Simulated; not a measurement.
All-electron atom: Re3+ in [Xe] 4f14 5d4. Calculated with a radial shooting solver on a logarithmic mesh with Libxc functionals: Dirac Kohn-Sham, PBE, spin-unpolarised, spherical densities, finite nucleus; open shells are shared between the two j in proportion to 2j + 1; Fermi nuclear charge, rms radius 5.3698 fm.

X-ray form factor f0, the Fourier transform of the density (f0(0) = 72):

sin(theta)/lambda (1/angstrom),f0 (electrons)
0.05,71.336
0.1,69.464
0.15,66.691
0.2,63.385
0.25,59.869
0.3,56.371
0.4,49.892
0.5,44.326
0.6,39.595
0.8,31.975
1,26.170
1.25,21.036
1.5,17.767
2,14.055

Cost: the calculation behind this took 0.18 s of wall time on one thread of Arm Neoverse V2. The host was shared, so the time is rough.
